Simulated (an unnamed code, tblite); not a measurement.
Cost and result up the ladder for Sn20H28, a nanocrystal cut from cubic tin (48 atoms). Total charge 0; singlet. Geometry: PBE-D4/def2-SVP.

```xyz
48

Sn    3.831   -2.253   -2.712
Sn   -2.345   -4.497    1.343
Sn   -2.180   -0.218    4.033
Sn    4.093    1.916   -0.536
Sn    1.081    2.784    2.836
Sn    0.847   -1.190    0.593
Sn   -0.617   -1.457   -3.701
Sn   -3.574   -0.387   -0.399
Sn   -0.322    2.728   -1.538
Sn   -3.383    3.600    1.839
Sn    0.319   -3.965    0.616
Sn    3.509   -0.833   -0.296
Sn    2.025   -1.328   -4.658
Sn    0.473    0.038    3.109
Sn   -4.125   -3.153   -0.367
Sn   -3.940    0.849    2.109
Sn    3.751    3.124    1.989
Sn    2.343    3.166   -2.355
Sn   -0.714    3.934    0.986
Sn   -0.913   -0.023   -1.285
H     5.466   -2.123   -3.287
H     3.531   -3.938   -2.411
H    -2.661   -6.208    1.336
H    -2.595   -3.949    2.971
H    -2.347    0.688    5.511
H    -2.564   -1.874    4.392
H     5.741    2.125   -1.069
H     0.860    3.564    4.381
H    -1.047   -3.112   -3.386
H    -1.739   -0.875   -4.893
H    -4.642    0.387   -1.544
H    -1.422    3.439   -2.690
H    -3.636    4.423    3.350
H    -4.463    4.319    0.682
H     1.427   -4.782    1.677
H     0.625   -4.573   -0.984
H     4.582   -1.510    0.904
H     2.197   -2.231   -6.133
H     2.394    0.326   -5.035
H     1.574   -0.677    4.259
H    -5.771   -3.448    0.108
H    -3.954   -3.777   -1.980
H    -5.588    0.636    2.641
H     4.829    2.404    3.146
H     4.141    4.817    1.909
H     2.656    4.879   -2.346
H     2.605    2.598   -3.975
H    -0.357    5.637    0.857
```

The unnamed code on 4 threads of AMD EPYC 7R13 on a shared host and a share (37 GiB) of an NVIDIA H100 80GB HBM3; xTB runs through tblite. Times are rough, summed over both states, and most runs start from the orbitals of an earlier one. PBE0-D4/def2-SVP serves as the yardstick here, not as an exact answer. The other state is a triplet.

In the def2 sets Sn takes a core potential; there is no spin–orbit coupling. The xTB rows come from tblite. Single mean-field runs in def2-SVP are fitted with def2-universal-jkfit. HOMO above LUMO, or a gap near zero within one spin, warns that the state may not be the lowest or that an electron is smeared out.

xTB has no spin-polarisation term.

```csv
level,functions,wall time
GFN1-xTB,236,-
GFN2-xTB,208,-
PBE-D4/def2-SVP (with forces),660,20 s
PBE0-D4/def2-SVP (with forces),660,35 s
```

Task: Estimate what each level gives for the vertical triplet (eV).

Result: 
```csv
level,vertical triplet (eV),difference from PBE0-D4/def2-SVP (eV),remarks
GFN1-xTB,1.54,-1.88,–
GFN2-xTB,1.03,-2.39,–
PBE-D4/def2-SVP (with forces),2.84,-0.58,gap within one spin near zero (triplet)
PBE0-D4/def2-SVP (with forces),3.42,0.00,–
```
